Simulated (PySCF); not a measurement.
C5H9NO, charge -1, doublet, geometry from GFN2-xTB (a state made from the parent by changing its charge; the spin is typed, not shown lowest) (in this run its highest filled SCF level lies above zero, so its values depend strongly on the basis, on diffuse functions most of all). Base run: R2SCAN/6-31G in PySCF.

Input for PySCF:
```python
from pyscf import gto, scf, dft

mol = gto.Mole()
mol.atom = '''
    C     2.01899196   -0.19153583   -0.05444017
    N     0.74008315    0.43156942    0.14577118
    C     0.15099314    1.01393866   -1.03102301
    C    -1.35148295    1.02163977   -0.75716708
    C    -1.55738155   -0.30216647   -0.03518349
    C    -0.28542871   -0.44211900    0.81202335
    O     0.08297955   -1.56352252    1.34588012
    H     2.83187306    0.54771606   -0.00442029
    H     2.09990754   -0.72317226   -1.02402647
    H     2.12966212   -0.92321581    0.74824741
    H     0.35833796    0.41216057   -1.94533011
    H     0.54919047    2.02794250   -1.21597205
    H    -1.59567252    1.85242952   -0.09089989
    H    -1.93789699    1.12405680   -1.67708930
    H    -2.45899469   -0.30452787    0.58826347
    H    -1.67497655   -1.12473787   -0.77146962
'''
mol.basis = '6-31g'
mol.charge = -1
mol.spin = 1
mol.verbose = 4
mol.build()

mf = dft.UKS(mol)
mf.xc = 'r2scan'
mf.kernel()
mf.analyze()
```

Variants of this job, named by their change:

```csv
change,ΔE vs base (µEh),grid points,electrons on the grid,outcome
base,0.0,186848,54.99993,converged
grids.radi_method = mura_knowles,16.7,178208,54.99994,converged
"grids.atom_grid = (75, 302)",-0.2,232120,54.99994,converged
grids.level = 1,1806,58448,55.00008,converged
grids.radi_method = gauss_chebyshev,-85.5,182384,54.99993,converged
small_rho_cutoff = 0,0.0,186848,54.99993,converged
"grids.atom_grid = (99, 590)",-40.9,517360,55.00000,converged
grids.radi_method = delley,-1.1,200712,54.99993,converged
grids.level = 5,-16.1,511848,55.00000,converged
grids.level = 2,-351,126592,54.99995,converged
"grids.atom_grid = (150, 974)",-,-,-,cut at the time limit
```

Open shells are given as the SCF converged; they aren't shown to be the lowest states, and a large step between rows can be another state.
